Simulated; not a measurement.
## Molecular dynamics of C₄H₁₄N₂O₂Si

The input (input.yaml):

```yaml
crystal:
  periodic: [false, false, false]
  atoms:
    - { symbol: Si, position_ang: [0.108212, 0.259383, 0.132062] }
    - { symbol: "N", position_ang: [0.10516, -0.480863, 1.752485] }
    - { symbol: C, position_ang: [-1.237596, -0.718163, 2.371933] }
    - { symbol: H, position_ang: [-1.943463, -1.06441, 1.587309] }
    - { symbol: H, position_ang: [-1.167441, -1.507738, 3.153429] }
    - { symbol: H, position_ang: [-1.677872, 0.188576, 2.858088] }
    - { symbol: C, position_ang: [1.058505, 0.098384, 2.753031] }
    - { symbol: H, position_ang: [1.290564, -0.650701, 3.543166] }
    - { symbol: H, position_ang: [1.997375, 0.368477, 2.226857] }
    - { symbol: H, position_ang: [0.666242, 1.012372, 3.264342] }
    - { symbol: "N", position_ang: [1.831287, 0.28, -0.272198] }
    - { symbol: C, position_ang: [2.552954, -1.029648, -0.272698] }
    - { symbol: H, position_ang: [2.196977, -1.636699, 0.585689] }
    - { symbol: H, position_ang: [2.407374, -1.624545, -1.209871] }
    - { symbol: H, position_ang: [3.647405, -0.864189, -0.156806] }
    - { symbol: C, position_ang: [2.225462, 1.127479, -1.440288] }
    - { symbol: H, position_ang: [2.108692, 0.614663, -2.427845] }
    - { symbol: H, position_ang: [1.588237, 2.036892, -1.439317] }
    - { symbol: H, position_ang: [3.291022, 1.435575, -1.350243] }
    - { symbol: O, position_ang: [-0.356811, 1.898193, -0.102893] }
    - { symbol: H, position_ang: [-1.364996, 1.812887, -0.313] }
    - { symbol: O, position_ang: [-1.039945, -0.636128, -0.793504] }
    - { symbol: H, position_ang: [-0.826044, -1.616296, -0.548527] }
basis:
  gaussian: { orbitals: STO-3G }
hamiltonian:
  xc: pbe
  dispersion: d4
md:
  timestep: 2.0
  n_steps: 40
  ensemble: nve
  temperature: 300.0
  initial_velocities: maxwell_boltzmann
  seed: 473649
```

Command:

```bash
$ dft run input.yaml --threads 1 --pin off --max-ram 2048MiB --backend cpu --events-out ev --progress --plain --runs-dir out
```

It starts from a relaxed structure.

Output, in part (step lines, the closing report, with atoms numbered from 0):

```
md step     0: t =     0.00 fs  T =   300.0 K  F+E_penalty+E_count = -19072.80045044 eV  E_kin = 0.814338 eV  conserved = -19071.98611245 eV  (25 SCF iters)
[... lines left out ...]
Total energy: -19072.43642071 eV, -700.8991106992 hartree
Atom 0 at     0.089864     0.219775     0.148649 Å, force     1.023097    -0.656711    -1.118228 eV/Å
Atom 1 at     0.092129    -0.385920     1.786381 Å, force    -0.412110    -0.241569     0.949072 eV/Å
Atom 2 at    -1.291605    -0.476255     2.404698 Å, force     0.754768    -0.465764    -1.459931 eV/Å
Atom 3 at    -1.931722    -0.961045     1.638523 Å, force    -0.209754     0.018632     0.085160 eV/Å
Atom 4 at    -1.320371    -1.089168     3.306697 Å, force     0.280899    -0.478644     0.640402 eV/Å
Atom 5 at    -1.723451     0.494719     2.643694 Å, force    -0.420689     0.978491     0.306316 eV/Å
Atom 6 at     1.106492     0.172638     2.745092 Å, force    -1.814675    -1.469166     0.934081 eV/Å
Atom 7 at     1.296953    -0.613478     3.525492 Å, force    -0.000307     0.501310    -0.055142 eV/Å
Atom 8 at     2.007847     0.322815     2.201607 Å, force     1.715822     0.538865    -0.969205 eV/Å
Atom 9 at     0.767045     1.101140     3.245883 Å, force     0.100953     0.290077     0.125191 eV/Å
Atom 10 at     1.826772     0.170303    -0.364085 Å, force    -0.716472    -0.378459     0.885756 eV/Å
Atom 11 at     2.532098    -1.141931    -0.548522 Å, force     0.866733     1.115097    -1.433268 eV/Å
Atom 12 at     2.044066    -1.874264     0.070735 Å, force    -0.418114    -0.981928     1.032219 eV/Å
Atom 13 at     2.462879    -1.532423    -1.612815 Å, force     0.118509     0.244199     0.413891 eV/Å
Atom 14 at     3.652883    -1.101909    -0.300318 Å, force    -1.206464     0.144180    -0.069756 eV/Å
Atom 15 at     2.335429     1.271283    -1.208060 Å, force     0.834731    -0.744431     0.064749 eV/Å
Atom 16 at     2.234309     1.064121    -2.306133 Å, force     0.086765     0.241698     0.024557 eV/Å
Atom 17 at     1.781533     2.178183    -0.937845 Å, force    -0.263075     0.548936    -0.075229 eV/Å
Atom 18 at     3.424619     1.418605    -0.970029 Å, force    -0.333122     0.171609    -0.341222 eV/Å
Atom 19 at    -0.531832     1.807431     0.030200 Å, force    -0.158356     0.224801    -0.402188 eV/Å
Atom 20 at    -1.084286     1.754077    -0.848084 Å, force     0.124803     0.098396     0.180319 eV/Å
Atom 21 at    -0.935329    -0.782465    -0.839201 Å, force     0.195818    -0.075543     0.335490 eV/Å
Atom 22 at    -0.515792    -1.727566    -0.703970 Å, force    -0.149760     0.375925    -0.053035 eV/Å
Dipole moment:    -0.039245    -0.107502    -0.099066 e Å
```

The steps, from the saved trajectory:

| time (fs) | T (K) | potential energy less start (eV) | conserved less start (meV/atom) |
| --- | --- | --- | --- |
| 0 | 300 | 0.000 | 0.00 |
| 2 | 212 | 0.363 | 5.35 |
| 4 | 200 | 0.309 | 1.64 |
| 6 | 134 | 0.543 | 3.99 |
| 8 | 150 | 0.482 | 3.30 |
| 10 | 191 | 0.346 | 2.20 |
| 12 | 171 | 0.437 | 3.81 |
| 14 | 198 | 0.314 | 1.61 |
| 16 | 155 | 0.492 | 4.26 |
| 18 | 173 | 0.394 | 2.08 |
| 20 | 162 | 0.431 | 2.49 |
| 22 | 136 | 0.523 | 3.33 |
| 24 | 129 | 0.520 | 2.46 |
| 26 | 111 | 0.591 | 3.35 |
| 28 | 144 | 0.486 | 2.75 |
| 30 | 154 | 0.465 | 2.99 |
| 32 | 143 | 0.494 | 2.99 |
| 34 | 125 | 0.541 | 2.85 |
| 36 | 105 | 0.620 | 3.95 |
| 38 | 130 | 0.527 | 2.88 |
| 40 | 144 | 0.502 | 3.36 |
| 42 | 156 | 0.443 | 2.21 |
| 44 | 121 | 0.589 | 4.45 |
| 46 | 135 | 0.495 | 2.01 |
| 48 | 120 | 0.590 | 4.37 |
| 50 | 176 | 0.376 | 1.66 |
| 52 | 139 | 0.531 | 4.03 |
| 54 | 142 | 0.469 | 1.78 |
| 56 | 115 | 0.580 | 3.34 |
| 58 | 127 | 0.555 | 3.70 |
| 60 | 184 | 0.341 | 1.12 |
| 62 | 160 | 0.485 | 4.54 |
| 64 | 191 | 0.331 | 1.54 |
| 66 | 136 | 0.547 | 4.44 |
| 68 | 165 | 0.415 | 2.08 |
| 70 | 158 | 0.465 | 3.51 |
| 72 | 148 | 0.492 | 3.43 |
| 74 | 142 | 0.498 | 3.02 |
| 76 | 125 | 0.565 | 3.85 |
| 78 | 164 | 0.453 | 3.61 |
| 80 | 190 | 0.364 | 2.88 |

All steps were run. The conserved energy wandered by up to 5.4 meV per atom (net 2.9 meV per atom), which is poor conservation. Over the second half the temperature averaged 0.50 of the 300 K drawn at the start: a run that starts near a minimum puts about half its kinetic energy into the potential. A step of 2 fs is long for free X–H stretches (periods near 10 fs) and can bias their spread and the temperature. A run of 0.08 ps of so small a system gives no equilibrium averages. Limits of this set-up: minimal basis.

The same pairs are bonded in the first frame and the last. Pairs count as bonded within 1.25 times the sum of covalent radii (0.12 Å more for H–H).

Last frame:

```xyz
23
Properties=species:S:1:pos:R:3
Si 0.090 0.220 0.149
N 0.092 -0.386 1.786
C -1.292 -0.476 2.405
H -1.932 -0.961 1.639
H -1.320 -1.089 3.307
H -1.724 0.495 2.644
C 1.107 0.173 2.745
H 1.297 -0.614 3.526
H 2.008 0.323 2.202
H 0.767 1.101 3.246
N 1.827 0.170 -0.364
C 2.532 -1.142 -0.548
H 2.044 -1.874 0.071
H 2.463 -1.532 -1.613
H 3.653 -1.102 -0.300
C 2.335 1.271 -1.208
H 2.234 1.064 -2.306
H 1.782 2.178 -0.938
H 3.425 1.419 -0.970
O -0.532 1.807 0.030
H -1.084 1.754 -0.848
O -0.935 -0.782 -0.839
H -0.516 -1.728 -0.704
```

The run took 5.2 min on 1 thread of Arm Neoverse V2, on a shared host, peak memory 0.13 GiB.
